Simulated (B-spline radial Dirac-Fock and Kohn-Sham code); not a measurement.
**Relativistic shifts of the levels of Rn⁷⁸⁺**

System: Rn⁷⁸⁺ in the configuration [He] 2s2 2p4.

Both columns are ΔSCF binding energies of the configuration average from an atomic code on a B-spline grid: non-relativistic Hartree-Fock with a point nucleus, and Dirac-Fock with a finite nucleus and the Coulomb interaction alone, averaged over the two j levels with weights 2j+1.

```tsv
shell	Hartree-Fock (eV)	Dirac-Fock (eV)	shift (eV)	shift (%)
1s	96135.4	107788.2	+11652.79	+12.12
2s	22551.7	26021.3	+3469.59	+15.39
2p	22217.0	23604.4	+1387.43	+6.24
```

Relativity binds 1s, 2s, 2p more strongly, among those listed most of all 2s in relative terms.

Values without a named source are computed, but for edge energies of neutral atoms, which are taken from tables.
